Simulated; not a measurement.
Problem. The mean radii <r> (bohr) of the occupied orbitals of an atom or ion are listed with their occupations. All-electron calculation, scalar-relativistic Kohn-Sham, BLYP, spin-polarised, spherical densities, finite nucleus; Fermi nuclear charge, rms radius of each element as measured or else 0.836 A^(1/3) + 0.57 fm. Program: a radial shooting solver on a logarithmic mesh with Libxc functionals.

orbital  occ.      <r>
1s down     1  0.01200
1s up       1  0.01200
2s up       1  0.05032
2s down     1  0.05032
2p up       3  0.04811
2p down     3  0.04811
3s up       1   0.1301
3s down     1   0.1301
3p up       3   0.1364
3p down     3   0.1364
3d up       5   0.1246
3d down     5   0.1246
4s up       1   0.2794
4s down     1   0.2794
4p up       3   0.3047
4p down     3   0.3047
4d up       5   0.3149
4d down     5   0.3149
4f up       7   0.3047
4f down     7   0.3047
5s up       1   0.5669
5s down     1   0.5665
5p up       3   0.6433
5p down     3   0.6429
5d up       5   0.7433
5d down     5   0.7430
6s up       1    1.251
6s down     1    1.255
6p up       3    1.608
6p down     3    1.618
5f up       7    1.119
5f down     5    1.136
7s up       1    3.830
7s down     1    3.863

Name the element and its charge. Open shells, if any, are filled with parallel spins first.

Solution. Z = 100, fermium, charge 0: Fm in [Rn] 5f12 7s2. The 1s radius gives Z: for a bare nucleus <r> = (2 gamma + 1)/(2Z) with gamma = sqrt(1 - (Z/c)^2), 0.01184 bohr for Z = 100, and screening makes it slightly larger (0.01200 here). The occupations add up to 100, and the charge is Z minus that.

Time and hardware: the run behind this needed 0.52 s of wall time on one thread (processor not recorded).
